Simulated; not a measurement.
Effect of the nuclear size on the radon ion Rn+, [Hg] 6p5. Calculated with a radial shooting solver on a logarithmic mesh with Libxc functionals: Dirac Kohn-Sham, exchange-only LDA, spin-unpolarised, spherical densities, finite nucleus; open shells are shared between the two j in proportion to 2j + 1; Fermi nuclear charge, rms radius 5.6915 fm. The rms radius is varied about that value; shifts are against it.

rms radius (fm),total energy shift (eV),density at nucleus (e/bohr^3),1s1/2 shift (meV),2s1/2 shift (meV),5p1/2 shift (meV),6s1/2 shift (meV),6p1/2 shift (meV),6p3/2 shift (meV),7s1/2 (empty) shift (meV)
4.6841,-65.8,4.114e+06,-25900,-4100,-0.147,-8.59,0.340,0.767,-1.12
5.1394,-36.9,3.933e+06,-14500,-2300,-0.085,-4.82,0.191,0.430,-0.629
5.6915,0,3.744e+06,0.000,0.000,0.000,0.000,0.000,0.000,0.000
6.2322,38.0,3.583e+06,15000,2370,0.096,4.96,-0.195,-0.443,0.647
6.2834,41.7,3.569e+06,16400,2600,0.105,5.44,-0.214,-0.486,0.710

Slopes of the eigenvalues against <r^2> in GHz/fm^2, as finite differences over the two radii next to the reference (eigenvalue slopes, not the field-shift constants of lines): 1s1/2 575000, 2s1/2 90800, 5p1/2 3.52, 6s1/2 190, 6p1/2 -7.51, 6p3/2 -17.0, 7s1/2 (empty) 24.8.

Timing: 5 timed runs behind this took 0.14 to 0.16 s of wall time each (median 0.15 s), on one thread (processor not recorded).
